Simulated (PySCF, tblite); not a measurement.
C₈H₁₁P.
Structure used (PBE0-D3(BJ)/def2-SVP), in Å, numbered top down from 1:
```
atom  x, y, z in Å
C1    -2.0201    1.2379    0.4459
P2    -1.2632    0.5462   -1.0991
C3    -2.0391   -1.1273   -1.0923
C4     0.4302    0.1961   -0.4679
C5     1.2889    1.2937   -0.2978
C6     2.5918    1.1208    0.1592
C7     3.0726   -0.1603    0.4332
C8     2.2383   -1.2600    0.2495
C9     0.9268   -1.0839   -0.1938
H10   -1.9279    0.5499    1.3009
H11   -1.5246    2.1864    0.6999
H12   -3.0843    1.4526    0.2627
H13   -1.5922   -1.7536   -1.8788
H14   -1.9546   -1.6442   -0.1229
H15   -3.1061   -1.0070   -1.3333
H16    0.9303    2.3006   -0.5349
H17    3.2411    1.9899    0.2914
H18    4.0983   -0.2999    0.7826
H19    2.6079   -2.2678    0.4556
H20    0.2906   -1.9618   -0.3231
```

Jobs on this species (20 atoms, 74 electrons) with PySCF (density fitting) and tblite. Hardware of each: an AMD EPYC 7R13 with one thread, on a shared host. Other jobs ran on the host; a repeat could differ by tens of per cent or more.

```csv
level and settings,work,basis functions,SCF cycles,wall time
GFN2-xTB,L-BFGS relaxation,–,–,–
PBE/pcSseg-1,"shieldings, ring-centre shieldings",215,?,?
"PBE0-D3(BJ)/def2-SVP, grid level 1",geometry optimisation from a GFN2-xTB start shaken at random,185,?,?
CAM-B3LYP/def2-SVPD,"10 singlets by full TDDFT, 4 Tamm–Dancoff triplets, polarisability, ΔSCF ions",272,12,2.8 min
GFN2-xTB,Hessian by finite differences,–,–,–
"delta-SCF UKS SCAN, pcX-2 on the ionised atom, pcseg-1 elsewhere, spin-free X2C","ΔSCF core ionisation, 7 holes",227,150,83 s
PBE0/pcSseg-1,"shieldings, ring-centre shieldings, charges and field gradients",215,14,30 s
```

**Question.** Fill in the missing figures.

**Answer.** 
- PBE/pcSseg-1; shieldings, ring-centre shieldings: 45 s, 15 SCF cycles
- PBE0-D3(BJ)/def2-SVP, grid level 1; geometry optimisation from a GFN2-xTB start shaken at random: 2.7 min, 80 SCF cycles
